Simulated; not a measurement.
Reactions of CH₃ITe (`[TeH]CI`).

Calculated with an electronic-structure code (gas phase, PBE0-D4/def2-TZVP geometries, no zero-point term in ΔE). CCSD(T)/CBS is the MP2 limit (def2-TZVPP, def2-QZVPP) plus CCSD(T) − MP2 in def2-TZVPP, frozen cores. This one scheme is used for every species. Functionals use def2-TZVPP. B3LYP here is the variant with VWN-RPA as its local correlation; programs differ in this. Elements past krypton have def2 core potentials. For I, Se, Te outer-core shells are correlated without core-valence functions, which leaves a few kJ/mol of doubt a bond. Scalar relativity is left out up to krypton. One conformer a species, not always the lowest.

| reaction | B3LYP-D4 (kJ/mol) |
| --- | --- |
| `[TeH]CI` + `O[SiH2]F` → `F[SiH2]OCI` + H₂Te | 36 |
| `[TeH]CI` + `C[SiH2]O` → `O[SiH2]C[TeH]` + `CI` | -17 |
| `[TeH]CI` + `O[SiH2][SiH3]` → `O[SiH]([SiH3])[TeH]` + `CI` | -119 |
| `[TeH]CI` + `N=C(N)[SiH2]Cl` → `N=C(N)[TeH]` + `Cl[SiH2]CI` | -27 |
| `[TeH]CI` + `O[SiH3]` → `[SiH3]OCI` + H₂Te | 30 |
| `[TeH]CI` + `C#CC` → `C#CC[TeH]` + `CI` | -5 |
| `[TeH]CI` + `[SiH3][SeH]` → `[SeH][SiH2][TeH]` + `CI` | -107 |
| `[TeH]CI` + `CO[Si](C)(O)F` → `C[Si](O)(F)[TeH]` + `COCI` | 72 |
| `[TeH]CI` + `COC=S` → `COC(=S)[TeH]` + `CI` | -23 |
| `[TeH]CI` + H₂S → `SC[TeH]` + HI | 2 |

Problem. Give the CCSD(T)/CBS values in the same order. (Best estimate.)

Solution. The program gave: 53, -18, -118, -27, 47, -2, -105, 83, -18, 7 kJ/mol.

Largest T1 diagnostic: 0.017, for `COC=S`.

Wall-clock times of runs on species here (2 to 13 atoms): PBE0-D4/def2-TZVPP single point (26 runs), 0.25 to 3.3 s each on 2 to 4 threads, plus one NVIDIA H100 GPU for one of the runs; PBE0-D4/def2-TZVP vibrational analysis (18 runs), 1.5 s to 2.1 min each on 2 to 4 threads. They ran on various AMD EPYC, Arm Neoverse and Intel Xeon processors (where recorded). Some hosts and some GPUs were shared with other jobs. The program was a development build.
